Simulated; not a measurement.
Two structures of C$_{2}$H$_{11}$AlOSi, closed shell, reached by relaxing down either side of one saddle point (PBE0-D4/def2-TZVP). Energies are electronic, without zero-point energy. Computed with an electronic-structure code (basis: def2-TZVPP and def2-QZVPP); correlated methods freeze the cores. Extrapolation: Hartree–Fock as exp(−7.88 √X), correlation as X^−2.97. First:

Al1  (-0.112, 0.285, 1.030)
O2  (1.162, 1.046, 1.880)
C3  (-1.673, 1.316, 0.456)
C4  (-0.023, -1.664, 0.984)
H5  (0.906, 0.648, -0.944)
Si6  (1.103, -0.289, -2.095)
H7  (1.187, 1.989, 2.031)
H8  (-2.165, 0.856, -0.406)
H9  (-1.423, 2.346, 0.188)
H10  (-2.420, 1.366, 1.256)
H11  (-0.535, -2.074, 1.862)
H12  (-0.513, -2.099, 0.109)
H13  (1.007, -2.028, 1.020)
H14  (1.622, 0.520, -3.224)
H15  (2.079, -1.330, -1.701)
H16  (-0.205, -0.889, -2.446)
(Å)

Second:

```xyz
16
angstrom
Al -0.2586 -0.1503 0.1320
O 1.3659 0.7378 1.0038
C -1.5669 1.2953 0.4257
C -0.4338 -1.8409 1.1107
H 2.0407 0.8615 0.3208
Si 0.8968 -0.2003 -2.0688
H 1.1683 1.6028 1.3799
H -2.5399 1.0212 0.0036
H -1.2842 2.2421 -0.0469
H -1.7410 1.4906 1.4907
H -0.6705 -1.6805 2.1678
H -1.2418 -2.4509 0.6922
H 0.4759 -2.4471 1.0632
H 0.3286 0.6497 -3.1589
H 2.2703 0.3994 -1.8345
H 1.1903 -1.5304 -2.6814
```

**Question.** Which bonds change from the first to the second?

**Answer.** C₂H₇AlO ([CH3][Al]([CH3])[OH]) + SiH₄ → C₂H₉AlSi ([CH3][Al]([CH3])[SiH3]) + H₂O (still joined by a long Al–O bond); bonds formed: Al1–Si6, O2–H5; bonds broken: H5–Si6; bonds weakened to dative contacts: Al1–O2.

**Question.** Give the saddle point's structure and its height above each. (Judge from chemistry; the value comes from the calculation.)

**Answer.** The calculation gives: 153.9 kJ/mol above the first and 82.0 kJ/mol above the second (CCSD(T) at an estimated basis limit (MP2 extrapolated from triple and quadruple zeta, plus CCSD(T) − MP2 in triple zeta)).
Al1  (-0.161, 0.018, 0.527)
O2  (1.350, 0.928, 1.132)
C3  (-1.696, 1.199, 0.285)
C4  (-0.216, -1.824, 1.151)
H5  (1.475, 0.676, -0.070)
Si6  (1.167, -0.035, -1.814)
H7  (1.291, 1.880, 1.264)
H8  (-2.489, 0.712, -0.290)
H9  (-1.442, 2.128, -0.234)
H10  (-2.129, 1.474, 1.253)
H11  (-0.580, -1.867, 2.184)
H12  (-0.890, -2.438, 0.547)
H13  (0.770, -2.296, 1.134)
H14  (1.332, 1.151, -2.704)
H15  (2.293, -0.976, -2.071)
H16  (-0.075, -0.730, -2.292)
(Å)

No T1 diagnostic of these runs exceeds 0.012.

Labels in which every atom is bracketed show which atoms are joined, not bond orders.

For scale, one of the runs: CCSD(T)/def2-TZVPP, 331 basis functions, launched by `dft run in.yaml --threads 8 --pin off --events-out ev --progress --plain --max-ram 19148MiB`. Hardware: 8 CPU threads of an Arm Neoverse V2, shared host. Wall time 3.9 min; peak host memory 14 GiB.
